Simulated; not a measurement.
`CO[Si](Cl)(Cl)[SeH]` + `[NH]1[AlH][SiH2]1` → `[SeH][SiH]1[NH][AlH]1` + `CO[SiH](Cl)Cl`  (formal exchange of groups at the Se–Si bond)

Isolated molecules relaxed with PBE0-D4/def2-TZVP; ΔE leaves out vibrations. CCSD(T)/CBS adds triple-zeta CCSD(T) − MP2 to the extrapolated MP2 energy (def2 sets, frozen cores). For Se outer-core shells are correlated without core-valence functions, which leaves a few kJ/mol of doubt a bond. Scalar relativity is left out up to krypton. Each species was taken in one conformer, which may not be the lowest.

| species | CCSD/CBS(def2) energy (Eh) |
| --- | --- |
| `CO[Si](Cl)(Cl)[SeH]` | -3725.09821 |
| `[NH]1[AlH][SiH2]1` | -588.17570 |
| `[SeH][SiH]1[NH][AlH]1` | -2988.90929 |
| `CO[SiH](Cl)Cl` | -1324.37315 |

**Question.** Work out ΔE.

**Answer.** ΔE = (-2988.90929) + (-1324.37315) − (-3725.09821) − (-588.17570) = -0.00853 Eh = -22.4 kJ/mol. CCSD(T)/CBS gives -21.9 kJ/mol.

Largest T1 diagnostic among the species: 0.015.

The D4 term adds +6.2 kJ/mol with B3LYP and +3.4 kJ/mol with PBE0; it sums over pairs of atoms, weighted by their polarisabilities, and B3LYP, whose exchange is more repulsive, gets the larger term. In def2-TZVPP, CCSD(T) changes the Hartree–Fock value by +6.1 kJ/mol (the triples alone add +0.5 kJ/mol) and MP2 changes it by +6.6 kJ/mol.

B3LYP here is the variant with VWN-RPA as its local correlation; programs differ in this.

Wall times of runs on species here (7 to 10 atoms): PBE0-D4/def2-TZVPP single point (4 runs), 2.4 to 5.5 s each on 2 to 4 threads, plus one NVIDIA H100 GPU for one of the runs; PBE0-D4/def2-TZVP vibrational analysis (3 runs), 59 s to 2.3 min each on 2 to 4 threads. They ran on various AMD EPYC and Arm Neoverse processors. The hosts and some GPUs were shared with other jobs. The program was a development build.
